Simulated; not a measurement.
The gradient vanishes at this geometry of SnBr4.

```xyz
5

Br    -0.9212     2.1554    -0.8050
Sn     0.0000     0.0001    -0.0001
Br    -1.7011    -1.7806    -0.2785
Br     0.6005     0.2010     2.3959
Br     2.0219    -0.5759    -1.3123
```
Charge 0, spin multiplicity 1.

Question: Minimum or saddle, according to PBE/def2-TZVP with def2 ECPs, restricted as run?

Answer: Minimum. Vibrational wavenumbers (cm⁻¹): 55, 55, 80, 80, 80, 203, 264, 264, 264.
